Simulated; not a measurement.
Geometry optimisation, DFT PBEsol, scalar-relativistic, plane waves, PAW.

Input:

```yaml
accuracy: low
crystal:
  lattice:
    - [11.518769, 0.0, 0.0]
    - [3.83959, 6.650365, 0.0]
    - [0.0, 0.0, 20.578765]
  atoms:
    - { symbol: H, position: [0.1111111, 0.1666667, 0.0485938] }
    - { symbol: H, position: [0.4444444, 0.1666667, 0.0485938] }
    - { symbol: H, position: [0.7777778, 0.1666667, 0.0485938] }
    - { symbol: H, position: [0.1111111, 0.6666667, 0.0485938] }
    - { symbol: H, position: [0.4444444, 0.6666667, 0.0485938] }
    - { symbol: H, position: [0.7777778, 0.6666667, 0.0485938] }
    - { symbol: Si, position: [0.1111111, 0.1666667, 0.1214845] }
    - { symbol: Si, position: [0.4444444, 0.1666667, 0.1214845] }
    - { symbol: Si, position: [0.7777778, 0.1666667, 0.1214845] }
    - { symbol: Si, position: [0.1111111, 0.6666667, 0.1214845] }
    - { symbol: Si, position: [0.4444444, 0.6666667, 0.1214845] }
    - { symbol: Si, position: [0.7777778, 0.6666667, 0.1214845] }
    - { symbol: Si, position: [-0.1111111, 0.3333333, 0.15957] }
    - { symbol: Si, position: [0.2222222, 0.3333333, 0.15957] }
    - { symbol: Si, position: [0.5555556, 0.3333333, 0.15957] }
    - { symbol: Si, position: [-0.1111111, 0.8333333, 0.15957] }
    - { symbol: Si, position: [0.2222222, 0.8333333, 0.15957] }
    - { symbol: Si, position: [0.5555556, 0.8333333, 0.15957] }
    - { symbol: Si, position: [-0.1111111, 0.3333333, 0.2738265] }
    - { symbol: Si, position: [0.2222222, 0.3333333, 0.2738265] }
    - { symbol: Si, position: [0.5555556, 0.3333333, 0.2738265] }
    - { symbol: Si, position: [-0.1111111, 0.8333333, 0.2738265] }
    - { symbol: Si, position: [0.2222222, 0.8333333, 0.2738265] }
    - { symbol: Si, position: [0.5555556, 0.8333333, 0.2738265] }
    - { symbol: Si, position: [0.0, 0.0, 0.3119121] }
    - { symbol: Si, position: [0.3333333, 0.0, 0.3119121] }
    - { symbol: Si, position: [0.6666667, 0.0, 0.3119121] }
    - { symbol: Si, position: [0.0, 0.5, 0.3119121] }
    - { symbol: Si, position: [0.3333333, 0.5, 0.3119121] }
    - { symbol: Si, position: [0.6666667, 0.5, 0.3119121] }
    - { symbol: Cl, position: [0.3333333, 0.0, 0.4168746] }
    - { symbol: Cl, position: [0.6666667, 0.0, 0.4168746] }
    - { symbol: Cl, position: [0.0, 0.5, 0.4168746] }
    - { symbol: Cl, position: [0.3333333, 0.5, 0.4168746] }
    - { symbol: Cl, position: [0.6666667, 0.5, 0.4168746] }
basis:
  ecutwfc: 420.0
kpoints:
  mp_grid: { grid: [1, 2, 1] }
hamiltonian:
  xc: pbesol
  pseudopotentials: { kind: paw, paw: { folder: soft_1 } }
scf:
  occupations: { method: fermi_dirac, width: 0.05 }
  lower_state_search: "off"
relax:
  f_tol: 0.08
  max_steps: 25
  adjacent_minimum: "off"
  constraints: [{ sites: [0, 1, 2, 3, 4, 5, 6, 7, 8, 9, 10, 11] }]
output:
  write_density: true
  write_potential: true
  elf: true
  volumetric_format: npy
```

Command:

```bash
$ dft run input.yaml --threads 2 --pin off --max-ram 5120MiB --backend cpu --events-out ev --progress --plain --runs-dir out
```

Where does it end, and by what steps?

The run converged. The threshold is loose, so the end isn't yet a minimum. Limits of this set-up: coarse k mesh, thin slab, slab without dipole correction, odd electron count without spin, PAW files made for another functional, low accuracy level. After 3 steps the energy has fallen by 0.400 eV; Cl31 moved furthest, 0.16 Å.

```tsv
step	energy less start (eV)	largest force component (eV/Å)	accepted
0	0.0000	1.344	yes
1	-0.3596	0.482	yes
2	-0.3941	0.122	yes
3	-0.3997	0.062	yes
```

```xyz
35
Lattice="11.5188 0.0000 0.0000 3.8396 6.6504 0.0000 0.0000 0.0000 20.5788" Properties=species:S:1:pos:R:3
H 1.920 1.108 1.000
H 5.759 1.108 1.000
H 9.599 1.108 1.000
H 3.840 4.434 1.000
H 7.679 4.434 1.000
H 11.519 4.434 1.000
Si 1.920 1.108 2.500
Si 5.759 1.108 2.500
Si 9.599 1.108 2.500
Si 3.840 4.434 2.500
Si 7.679 4.434 2.500
Si 11.519 4.434 2.500
Si 0.000 2.220 3.252
Si 3.839 2.218 3.253
Si 7.678 2.219 3.254
Si 1.918 5.542 3.253
Si 5.760 5.542 3.245
Si 9.597 5.542 3.258
Si -0.008 2.225 5.601
Si 3.831 2.219 5.599
Si 7.669 2.222 5.603
Si 1.911 5.545 5.602
Si 5.751 5.543 5.590
Si 9.591 5.544 5.610
Si -0.006 0.005 6.268
Si 3.825 0.004 6.362
Si 7.672 0.007 6.367
Si 1.913 3.329 6.366
Si 5.746 3.331 6.362
Si 9.589 3.325 6.368
Cl 3.781 -0.018 8.431
Cl 7.716 -0.014 8.435
Cl 1.916 3.311 8.437
Cl 5.728 3.345 8.431
Cl 9.614 3.274 8.436
```

Whether the end is a true minimum wasn't checked by a vibrational analysis.

The run took 73 s on 2 threads of Arm Neoverse V1, on a shared host, peak memory 2 GiB.
